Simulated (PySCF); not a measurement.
SMILES Cc1ccc(-c2ccco2)s1 (GFN2-xTB optimised geometry):

```
19

C      1.691    -3.722    -0.010
C      1.417    -2.260    -0.005
C      2.307    -1.231     0.002
C      1.700     0.040     0.005
C      0.334    -0.021     0.000
C     -0.605     1.060     0.000
C     -1.979     1.060     0.000
C     -2.373     2.416     0.000
C     -1.221     3.141     0.000
O     -0.146     2.334     0.000
S     -0.217    -1.670    -0.008
H      1.255    -4.192    -0.891
H      2.764    -3.898    -0.011
H      1.257    -4.197     0.869
H      3.373    -1.378     0.005
H      2.241     0.969     0.010
H     -2.613     0.197     0.000
H     -3.373     2.797     0.000
H     -1.037     4.197     0.000
```

Level of theory: PBE/def2-SVP (PySCF).

Task: What are the frontier orbital energies and the dipole moment?

Result: HOMO-2 -6.48 eV, HOMO-1 -6.07 eV, HOMO -4.68 eV, LUMO -1.66 eV, LUMO+1 -0.01 eV; dipole moment 0.54 D.

On the same geometry PBE0/def2-SVP (PySCF 2.14.0) gives HOMO-2 -7.68 eV, HOMO-1 -7.21 eV, HOMO -5.61 eV, LUMO -0.94 eV, LUMO+1 0.97 eV; dipole moment 0.54 D.

Meta-Löwdin charges at PBE/def2-SVP: C1 -0.31, C2 -0.08, C3 -0.15, C4 -0.14, C5 -0.11, C6 0.15, C7 -0.18, C8 -0.16, C9 0.03, O10 -0.21, S11 0.22, H12 0.12, H13 0.12, H14 0.12, H15 0.11, H16 0.12, H17 0.12, H18 0.12, H19 0.12.
